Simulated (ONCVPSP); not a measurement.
## tungsten: ONCV pseudisation with Wu-Cohen, scalar-relativistic reference atom.

ONCVPSP 4.0.1 input, shortened (lines: element, Z, core and valence counts, functional; n l f; lmax; l rc ep ncon nbas qcut; lloc lpopt rc5 dvloc0; l nproj debl; icmod fcfact rcfact), Wu-Cohen, scalar-relativistic:

```
  W 74.00   10    3  -118130      upf
    1    0    2.00
    2    0    2.00
    2    1    6.00
    3    0    2.00
    3    1    6.00
    3    2   10.00
    4    0    2.00
    4    1    6.00
    4    2   10.00
    4    3   14.00
    5    0    2.00
    5    1    6.00
    5    2    4.00
    3
    0    1.30    0.00    3    6   11.60
    1    2.05    0.00    4    9    5.70
    2    2.10    0.00    4    9    6.00
    3    1.85    0.20    4    7    6.70
    4    4    1.25    0.00
    0    1    3.80
    1    1    0.90
    2    3    2.40
    3    2    3.40
    0    0.00    0.00
```

All-electron outer shells of the reference configuration (Wu-Cohen, scalar-relativistic, ld1.x):

```
shell  level (eV)  outermost node (bohr)  outermost maximum (bohr)
   5p      -59.32                   0.57                      1.09
   4f      -49.31                      –                      0.43
   5d      -19.91                   0.63                      1.47
```

(1) Does this generation succeed?

Results:

(1) No. ONCVPSP 4.0.1 stopped with "ERROR pspot: first pseudo wave function has node, program will stop": the optimised pseudo-wave of the first projector has a node, so the radial equation cannot be inverted for a potential. It happened in the s channel.

The ONCVPSP run behind this lasted 0.18 s of wall time on one thread (processor not recorded).
